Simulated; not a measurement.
All-electron atom: the fermium ion Fm27+ in [Xe] 4f14 5d5. Method: scalar-relativistic Kohn-Sham, r2SCAN, spin-polarised, spherical densities, finite nucleus; open shells are filled with parallel spins first (spin-orbit coupling, left out, can overturn this in heavy ions); meta-GGA in the generalised Kohn-Sham scheme; Fermi nuclear charge, rms radius 5.89 fm (estimated from 0.836 A^(1/3) + 0.57 fm); computed with a radial shooting solver on a logarithmic mesh with Libxc functionals.

Unscreened Slater integrals over Kohn-Sham orbitals (cm^-1). They are taken over the spin-up orbitals.

\begin{tabular}{lr}
integral & value \\ \hline
F0(5d,5d) & 300170 \\
F2(5d,5d) & 159730 \\
F4(5d,5d) & 110710 \\
F0(5d,5p) & 311930 \\
F2(5d,5p) & 165610 \\
G1(5d,5p) & 208580 \\
G3(5d,5p) & 133270 \\
F0(5d,5s) & 324250 \\
G2(5d,5s) & 150320 \\
F0(5d,4f) & 373970 \\
F2(5d,4f) & 112910 \\
F4(5d,4f) & 57238 \\
G1(5d,4f) & 32091 \\
G3(5d,4f) & 34684 \\
G5(5d,4f) & 29440 \\
F0(5p,5p) & 325890 \\
F2(5p,5p) & 176060 \\
F0(5p,5s) & 340760 \\
G1(5p,5s) & 224420 \\
F0(5p,4f) & 398480 \\
F2(5p,4f) & 129740 \\
G2(5p,4f) & 38737 \\
G4(5p,4f) & 36494 \\
F0(5s,5s) & 359160 \\
F0(5s,4f) & 430770 \\
G3(5s,4f) & 49643 \\
F0(4f,4f) & 663180 \\
F2(4f,4f) & 347030 \\
F4(4f,4f) & 225360 \\
F6(4f,4f) & 164520 \\
\end{tabular}

Derived for the open shells (J is the average intra-shell exchange parameter used in DFT+U). 5d: Racah B = F2/49 - 5 F4/441 = 2005 cm^-1, C = 35 F4/441 = 8787 cm^-1, C/B = 4.38, F4/F2 = 0.693, J = (F2 + F4)/14 = 19320 cm^-1.

Timing: the calculation behind this took 0.27 s of wall time on one thread (processor not recorded).
